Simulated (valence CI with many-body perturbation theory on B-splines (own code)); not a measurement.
E1 line list for Og¹⁰²⁺

Method: valence CI with perturbative core correlation (CI+MBPT): six valence electrons over a frozen Dirac-Fock core [Ne], radial functions for each j: 9 s, 9 p, 8 d, 6 f, 3 g, 1 h, with the one-electron correlation potential Σ1, the two-electron term Σ2, the three-electron term Σ3, Breit, model QED; selected CI, second order for the rest, scaled by the run's own slope (own B-spline code, finite nucleus).

No measured spectrum was set against this ion. As an estimate, large intervals hold to a few tenths of a per cent, small ones and those within an open d or f shell to about a per cent. Among the levels kept, up to 1800 cm⁻¹ of a level comes from second order outside the variational space, and about a tenth of that is noise between levels of different J, which matters for small intervals. The start configuration was taken from a lighter ion of the sequence.

Lines 101 to 150 of 195 in falling wavelength, among levels below 40408 × 10³ cm⁻¹, chosen from the strongest by gf and those to the six lowest levels. Wavelengths and rates use the calculated energies. Electric multipoles are in the length gauge with retardation, E1 and E2 with the static RPA response of the core. Weak lines are less certain than strong ones. Lines between different terms over intervals too small for the method are left out, as are lines whose strength nearly cancels. The highest levels of a list are the least certain.

Levels are named by their leading jj configuration (3d3/2^4 stands for four electrons in 3d with j = 3/2), which in mixed levels can hold well under half, so a name can repeat and another be missing. Letters in brackets count levels of one name in rising energy.

| λ vac (nm) | Upper | Lower | A (s⁻¹) | S (a.u.) |
| --- | --- | --- | --- | --- |
| 2.579 | (3s 3p1/2^2 3p3/2^2 3d3/2) J=3 [b] | (3s 3p1/2^2 3p3/2^3) J=2 | 5.74e+09 | 3.40e-04 |
| 2.578 | (3s^2 3p1/2 3p3/2 3d3/2^2) J=2 [a] | (3s^2 3p1/2 3p3/2^2 3d3/2) J=2 [a] | 1.45e+10 | 6.12e-04 |
| 2.577 | (3s^2 3p1/2^2 3d3/2 3d5/2) J=1 | (3s^2 3p1/2^2 3p3/2 3d5/2) J=2 | 3.76e+10 | 9.55e-04 |
| 2.570 | (3s^2 3p1/2 3p3/2^2 3d3/2) J=3 [b] | (3s^2 3p1/2 3p3/2^3) J=2 | 6.80e+09 | 3.99e-04 |
| 2.541 | (3s^2 3p1/2^2 3d3/2^2) J=0 | (3s^2 3p1/2^2 3p3/2 3d3/2) J=1 | 1.21e+11 | 9.79e-04 |
| 2.523 | (3s^2 3p1/2^2 3d3/2 3d5/2) J=4 | (3s^2 3p1/2^2 3p3/2 3d5/2) J=4 | 4.76e+10 | 3.40e-03 |
| 2.521 | (3s 3p1/2^2 3p3/2^2 3d3/2) J=2 [c] | (3s 3p1/2^2 3p3/2^3) J=2 | 9.14e+09 | 3.62e-04 |
| 2.353 | (3s^2 3p1/2 3p3/2^2 3d3/2) J=1 [b] | (3s^2 3p1/2 3p3/2^3) J=1 | 2.75e+10 | 5.32e-04 |
| 2.282 | (3s^2 3p1/2 3p3/2 3d3/2^2) J=2 [b] | (3s^2 3p1/2 3p3/2^2 3d3/2) J=1 [a] | 7.71e+09 | 2.26e-04 |
| 1.098 | (3s^2 3p1/2^2 3d5/2^2) J=2 | (3s^2 3p1/2^2 3p3/2 3d5/2) J=1 | 2.70e+12 | 8.83e-03 |
| 1.095 | (3s^2 3p1/2^2 3d5/2^2) J=4 | (3s^2 3p1/2^2 3p3/2 3d5/2) J=3 | 7.25e+12 | 4.23e-02 |
| 1.089 | (3s^2 3p1/2^2 3d3/2 3d5/2) J=3 | (3s^2 3p1/2^2 3p3/2 3d3/2) J=3 | 9.33e+11 | 4.16e-03 |
| 1.086 | (3s^2 3p1/2^2 3p3/2 3d5/2) J=2 | (3s^2 3p1/2^2 3p3/2^2) J=2 | 3.35e+12 | 1.06e-02 |
| 1.077 | (3s^2 3p1/2^2 3d5/2^2) J=2 | (3s^2 3p1/2^2 3p3/2 3d5/2) J=3 | 1.34e+12 | 4.12e-03 |
| 1.074 | (3s^2 3p1/2^2 3d3/2 3d5/2) J=3 | (3s^2 3p1/2^2 3p3/2 3d3/2) J=2 | 4.07e+12 | 1.74e-02 |
| 1.072 | (3s^2 3p1/2^2 3d3/2 3d5/2) J=2 | (3s^2 3p1/2^2 3p3/2 3d3/2) J=1 | 3.21e+12 | 9.75e-03 |
| 1.072 | (3s^2 3p1/2^2 3p3/2 3d5/2) J=1 | (3s^2 3p1/2^2 3p3/2^2) J=0 | 5.05e+12 | 9.20e-03 |
| 1.070 | (3s^2 3p1/2^2 3d3/2 3d5/2) J=2 | (3s^2 3p1/2^2 3p3/2 3d3/2) J=3 | 1.37e+11 | 4.15e-04 |
| 1.066 | (3s^2 3p1/2^2 3d3/2 3d5/2) J=4 | (3s^2 3p1/2^2 3p3/2 3d3/2) J=3 | 5.26e+12 | 2.83e-02 |
| 1.062 | (3s^2 3p1/2^2 3d3/2 3d5/2) J=1 | (3s^2 3p1/2^2 3p3/2 3d3/2) J=0 | 2.68e+12 | 4.75e-03 |
| 1.060 | (3s^2 3p1/2^2 3d3/2 3d5/2) J=1 | (3s^2 3p1/2^2 3p3/2 3d3/2) J=1 | 2.45e+12 | 4.32e-03 |
| 1.059 | (3s^2 3p1/2^2 3p3/2 3d5/2) J=3 | (3s^2 3p1/2^2 3p3/2^2) J=2 | 8.64e+12 | 3.54e-02 |
| 1.056 | (3s^2 3p1/2^2 3d3/2 3d5/2) J=2 | (3s^2 3p1/2^2 3p3/2 3d3/2) J=2 | 1.92e+12 | 5.59e-03 |
| 1.055 | (3s^2 3p1/2^2 3d5/2^2) J=0 | (3s^2 3p1/2^2 3p3/2 3d5/2) J=1 | 1.15e+13 | 6.67e-03 |
| 1.050 | (3s^2 3p1/2^2 3d5/2^2) J=4 | (3s^2 3p1/2^2 3p3/2 3d5/2) J=4 | 2.70e+12 | 1.39e-02 |
| 1.050 | (3s^2 3p1/2^2 3d5/2^2) J=2 | (3s^2 3p1/2^2 3p3/2 3d5/2) J=2 | 6.71e+12 | 1.92e-02 |
| 1.045 | (3s^2 3p1/2^2 3d3/2 3d5/2) J=1 | (3s^2 3p1/2^2 3p3/2 3d3/2) J=2 | 3.06e+11 | 5.16e-04 |
| 1.038 | (3s^2 3p1/2^2 3p3/2 3d5/2) J=1 | (3s^2 3p1/2^2 3p3/2^2) J=2 | 5.67e+11 | 9.40e-04 |
| 0.6696 | (3s^2 3p1/2^2 3d5/2^2) J=4 | (3s^2 3p1/2^2 3p3/2 3d3/2) J=3 | 7.73e+09 | 1.03e-05 |
| 0.6632 | (3s^2 3p1/2^2 3d5/2^2) J=2 | (3s^2 3p1/2^2 3p3/2 3d3/2) J=1 | 8.97e+09 | 6.46e-06 |
| 0.6626 | (3s^2 3p1/2^2 3d5/2^2) J=2 | (3s^2 3p1/2^2 3p3/2 3d3/2) J=3 | 1.84e+09 | 1.32e-06 |
| 0.6572 | (3s^2 3p1/2^2 3d5/2^2) J=2 | (3s^2 3p1/2^2 3p3/2 3d3/2) J=2 | 2.98e+09 | 2.09e-06 |
| 0.6470 | (3s^2 3p1/2^2 3d5/2^2) J=0 | (3s^2 3p1/2^2 3p3/2 3d3/2) J=1 | 6.11e+08 | 8.16e-08 |
| 0.3460 | (3s^2 3p1/2 3p3/2^3) J=1 | (3s^2 3p1/2^2 3p3/2 3d3/2) J=0 | 2.64e+10 | 1.62e-06 |
| 0.3459 | (3s^2 3p1/2 3p3/2^3) J=1 | (3s^2 3p1/2^2 3p3/2 3d3/2) J=1 | 5.49e+10 | 3.36e-06 |
| 0.3447 | (3s^2 3p1/2 3p3/2^3) J=2 | (3s^2 3p1/2^2 3p3/2 3d3/2) J=1 | 1.72e+11 | 1.74e-05 |
| 0.3445 | (3s^2 3p1/2 3p3/2^3) J=2 | (3s^2 3p1/2^2 3p3/2 3d3/2) J=3 | 1.20e+08 | 1.21e-08 |
| 0.3442 | (3s^2 3p1/2 3p3/2^3) J=1 | (3s^2 3p1/2^2 3p3/2 3d3/2) J=2 | 6.07e+08 | 3.66e-08 |
| 0.3430 | (3s^2 3p1/2 3p3/2^3) J=2 | (3s^2 3p1/2^2 3p3/2 3d3/2) J=2 | 1.57e+11 | 1.56e-05 |
| 0.3395 | (3s 3p1/2^2 3p3/2^2 3d3/2) J=4 | (3s^2 3p1/2^2 3p3/2 3d5/2) J=3 | 4.78e+11 | 8.31e-05 |
| 0.3373 | (3s 3p1/2^2 3p3/2^2 3d3/2) J=3 [a] | (3s^2 3p1/2^2 3p3/2 3d5/2) J=2 | 1.89e+11 | 2.51e-05 |
| 0.3358 | (3s 3p1/2^2 3p3/2^2 3d3/2) J=2 [c] | (3s^2 3p1/2^2 3p3/2 3d5/2) J=1 | 2.83e+11 | 2.64e-05 |
| 0.2852 | (3s 3p1/2^2 3p3/2^2 3d3/2) J=2 [a] | (3s^2 3p1/2^2 3p3/2 3d3/2) J=1 | 2.60e+13 | 1.49e-03 |
| 0.2851 | (3s 3p1/2^2 3p3/2^2 3d3/2) J=2 [a] | (3s^2 3p1/2^2 3p3/2 3d3/2) J=3 | 2.77e+11 | 1.58e-05 |
| 0.2849 | (3s 3p1/2^2 3p3/2^2 3d3/2) J=1 [a] | (3s^2 3p1/2^2 3p3/2 3d3/2) J=0 | 3.06e+13 | 1.05e-03 |
| 0.2848 | (3s 3p1/2^2 3p3/2^2 3d3/2) J=1 [a] | (3s^2 3p1/2^2 3p3/2 3d3/2) J=1 | 2.09e+13 | 7.16e-04 |
| 0.2841 | (3s 3p1/2^2 3p3/2^2 3d3/2) J=2 [a] | (3s^2 3p1/2^2 3p3/2 3d3/2) J=2 | 1.30e+13 | 7.38e-04 |
| 0.2840 | (3s 3p1/2^2 3p3/2^2 3d3/2) J=3 [a] | (3s^2 3p1/2^2 3p3/2 3d3/2) J=3 | 2.79e+12 | 2.21e-04 |
| 0.2837 | (3s 3p1/2^2 3p3/2^2 3d3/2) J=1 [a] | (3s^2 3p1/2^2 3p3/2 3d3/2) J=2 | 1.09e+12 | 3.69e-05 |
| 0.2836 | (3s 3p1/2^2 3p3/2^2 3d3/2) J=4 | (3s^2 3p1/2^2 3p3/2 3d3/2) J=3 | 5.89e+13 | 5.97e-03 |

Run time: the calculation behind this took 8.4 min of wall time on one thread of Intel Xeon at 2.3 GHz. The host was shared, so the time is rough.
